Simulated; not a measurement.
Initial-state core-level shifts of neutral lawrencium when its valence configuration changes from [Rn] 5f14 7s2 7p1. Method: scalar-relativistic Kohn-Sham, BLYP, spin-polarised, spherical densities, finite nucleus; open shells are filled with parallel spins first (spin-orbit coupling, left out, can overturn this in heavy ions); Fermi nuclear charge, rms radius 5.95 fm (estimated from 0.836 A^(1/3) + 0.57 fm); computed with a radial shooting solver on a logarithmic mesh with Libxc functionals. Shifts are changes of the shell-averaged eigenvalues in eV (positive: less bound); the change of the density at the nucleus, which sets a Mossbauer isomer shift, is in e/bohr^3, on a base of 1.783e+07.

| valence | 1s | 3p | 4f | 5d | density at nucleus |
|---|---|---|---|---|---|
| 5f14 6d1 7s1 7p1 | +0.931 | +0.970 | +0.969 | +0.998 | -470 |
| 5f14 6d2 7p1 | +1.471 | +1.551 | +1.550 | +1.610 | -899 |
| 5f13 6d1 7s2 7p1 | -6.161 | -6.821 | -6.783 | -6.189 | +343 |
| 5f13 6d2 7s2 | -3.265 | -3.901 | -3.864 | -3.244 | +210 |
| 5f14 6d1 7s2 | +2.588 | +2.606 | +2.607 | +2.642 | -115 |
| 5f12 7s2 7p3 | -18.879 | -20.360 | -20.236 | -18.903 | +1001 |
| 5f13 7s2 7p2 | -9.227 | -9.914 | -9.872 | -9.307 | +485 |
| 5f13.5 6d2 7s1.5 | +0.040 | -0.237 | -0.222 | +0.097 | -167 |
| 5f13 6d1.5 7s2 7p0.5 | -4.685 | -5.333 | -5.296 | -4.689 | +275 |

Time and hardware: 10 timed runs behind this took 0.45 to 0.68 s of wall time each (median 0.61 s), on one thread (processor not recorded).
